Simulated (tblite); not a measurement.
Input of a run (GFN2-xTB geometry optimisation, gas phase (tblite 0.8.0)), started from a force field or distance geometry:
```
{"job": {"kind": "relax", "xc": "GFN2-xTB", "basis": "xTB"}, "charge": 0, "multiplicity": 1}
C     -2.862500    -0.937600    -0.089300
C     -1.949900     0.240400    -0.016500
C     -0.671000     0.237500     0.449800
Si     0.522400    -0.984200     1.139000
C      1.571100     0.412100     0.455000
C      2.082200     0.118500    -0.977200
N      3.339500     0.171200    -1.293300
C      0.348900     1.403600     0.575300
F      0.327400     2.112100     1.725400
H     -2.418400    -1.862000     0.275300
H     -3.185000    -1.090800    -1.127900
H     -3.769700    -0.744900     0.513000
H     -2.363800     1.184400    -0.339800
H      0.579500    -2.264900     0.384800
H      0.472200    -1.070800     2.628900
H      2.383500     0.692100     1.140300
H      1.351100    -0.126900    -1.755100
H      3.917000     0.418100    -0.482300
H      0.315600     2.101300    -0.271500
```

Output (eV, eV/Å):
```
step      E/eV     max force
  0    -740.97492    2.768
  1    -741.20517    2.590
  2    -741.33526    0.980
  3    -741.40207    0.747
  4    -741.44971    0.838
  5    -741.46581    0.537
  6    -741.48093    0.320
  7    -741.49989    0.348
  8    -741.51127    0.312
  9    -741.51769    0.169
 10    -741.52200    0.182
 11    -741.52620    0.186
 12    -741.52999    0.160
 13    -741.53276    0.122
 14    -741.53469    0.107
 15    -741.53652    0.112
 16    -741.53842    0.121
 17    -741.54008    0.091
 18    -741.54141    0.075
 19    -741.54261    0.084
 20    -741.54382    0.101
 21    -741.54500    0.080
 22    -741.54606    0.085
 23    -741.54713    0.083
 24    -741.54845    0.118
 25    -741.55017    0.127
 26    -741.55196    0.092
 27    -741.55330    0.073
 28    -741.55412    0.063
 29    -741.55474    0.055
 30    -741.55539    0.065
 31    -741.55604    0.061
 32    -741.55667    0.063
 33    -741.55727    0.069
 34    -741.55796    0.069
 35    -741.55877    0.072
 36    -741.55969    0.083
 37    -741.56066    0.078
 38    -741.56168    0.091
 39    -741.56287    0.100
 40    -741.56433    0.094
 41    -741.56597    0.103
 42    -741.56760    0.121
 43    -741.56908    0.110
 44    -741.57048    0.104
 45    -741.57183    0.085
 46    -741.57302    0.099
 47    -741.57400    0.082
 48    -741.57494    0.089
 49    -741.57610    0.113
 50    -741.57711    0.159
 51    -741.57907    0.152
 52    -741.58070    0.107
 53    -741.58195    0.064
 54    -741.58243    0.064
 55    -741.58330    0.094
 56    -741.58393    0.079
 57    -741.58461    0.069
 58    -741.58530    0.074
 59    -741.58620    0.095
 60    -741.58735    0.138
 61    -741.58860    0.101
 62    -741.59003    0.085
 63    -741.59099    0.073
 64    -741.59174    0.076
 65    -741.59249    0.092
 66    -741.59333    0.103
 67    -741.59417    0.092
 68    -741.59538    0.075
 69    -741.59673    0.076
 70    -741.59757    0.084
 71    -741.59838    0.071
 72    -741.59894    0.048
 73    -741.59936    0.053
 74    -741.59971    0.065
 75    -741.60003    0.064
 76    -741.60044    0.043
 77    -741.60096    0.039
 78    -741.60122    0.053
 79    -741.60157    0.063
 80    -741.60193    0.065
 81    -741.60236    0.046
 82    -741.60282    0.062
 83    -741.60336    0.048
 84    -741.60400    0.054
 85    -741.60473    0.063
 86    -741.60526    0.087
 87    -741.60619    0.069
 88    -741.60734    0.086
 89    -741.60908    0.083
 90    -741.61069    0.088
 91    -741.61190    0.075
 92    -741.61209    0.194
 93    -741.61377    0.089
 94    -741.61478    0.079
 95    -741.61783    0.081
 96    -741.61901    0.108
 97    -741.61982    0.097
 98    -741.62064    0.064
 99    -741.62150    0.059
100    -741.62204    0.070
101    -741.62263    0.065
102    -741.62307    0.062
103    -741.62354    0.051
104    -741.62406    0.073
105    -741.62468    0.119
106    -741.62530    0.115
107    -741.62606    0.113
108    -741.62670    0.057
109    -741.62734    0.081
110    -741.62808    0.083
111    -741.62879    0.092
112    -741.62930    0.069
113    -741.62962    0.094
114    -741.63013    0.067
115    -741.63054    0.077
116    -741.63102    0.061
117    -741.63146    0.058
118    -741.63192    0.053
119    -741.63240    0.052
120    -741.63280    0.048
121    -741.63313    0.041
122    -741.63337    0.041
123    -741.63360    0.043
124    -741.63387    0.050
125    -741.63428    0.051
126    -741.63477    0.055
127    -741.63527    0.044
128    -741.63568    0.037
129    -741.63603    0.036
130    -741.63632    0.046
131    -741.63651    0.073
132    -741.63675    0.031
133    -741.63694    0.024
134    -741.63710    0.024
135    -741.63725    0.025
136    -741.63738    0.026
137    -741.63750    0.025
138    -741.63764    0.023
139    -741.63777    0.027
140    -741.63789    0.026
141    -741.63797    0.023
142    -741.63804    0.019
143    -741.63810    0.020
144    -741.63816    0.023
145    -741.63824    0.024
146    -741.63835    0.025
147    -741.63851    0.037
148    -741.63871    0.044
149    -741.63893    0.049
150    -741.63908    0.028
151    -741.63918    0.042
152    -741.63925    0.019
153    -741.63931    0.014
154    -741.63935    0.017
155    -741.63940    0.014
156    -741.63944    0.014
157    -741.63949    0.018
158    -741.63955    0.021
159    -741.63962    0.022
160    -741.63971    0.026
161    -741.63981    0.027
162    -741.63993    0.035
163    -741.64004    0.036
164    -741.64011    0.026
165    -741.64016    0.016
166    -741.64019    0.014
167    -741.64022    0.011
168    -741.64025    0.013
169    -741.64027    0.013
170    -741.64030    0.011
171    -741.64032    0.010
172    -741.64034    0.009
```

**Question.** Summarise the run.

**Answer.** The energy falls by 15.3 kcal/mol over 172 L-BFGS steps, the largest force on an atom goes from 2.77 to 0.009 eV/Å, and the atoms move by 0.882 Å rms after alignment. The bond that changes most is C5–C6 (sp3 carbon bound to silicon to imine carbon), which shortens by 0.073 Å. Bonds longer at the end by more than 0.005 Å: 3 of 19; shorter: 12. Among the angles that change most is C3–C8–C5, from 91.8° to 99.4°. Among the dihedrals that turn most is C2–C3–C8–F9, from 89° to 43°. The energy never rose by more than 1e-5 eV on the way. The first step brought 35 % of the lowering.

**Question.** What are the final bond lengths?

**Answer.** C1–C2 1.488 Å, C2=C3 1.325 Å, C3–Si4 1.885 Å, Si4–C5 1.945 Å, C5–C6 1.476 Å, C6=N7 1.258 Å, C5–C8 1.537 Å, C8–F9 1.380 Å, C3–C8 1.513 Å, C1–H10 1.088 Å, C1–H11 1.090 Å, C1–H12 1.090 Å, C2–H13 1.085 Å, Si4–H14 1.461 Å, Si4–H15 1.460 Å, C5–H16 1.092 Å, C6–H17 1.089 Å, N7–H18 1.020 Å, C8–H19 1.097 Å. Numbering counts from 1 in the input's order; the species is `[H]/N=C\[C@@H]1[SiH2]/C(=C\C)[C@H]1F`.

On one thread, Arm Neoverse V1 (aarch64), shared host with 32 logical CPUs at a one-minute load of 24, this took 1.5 s wall.

Its GFN2-xTB frequencies are all real (lowest 34 cm⁻¹). One conformer, not necessarily the lowest. 3 starts were optimised and ended at 0.00, 0.37 and 0.38 kcal/mol (GFN2-xTB); the lowest of these is shown.

The numbers are calculated, not measured.
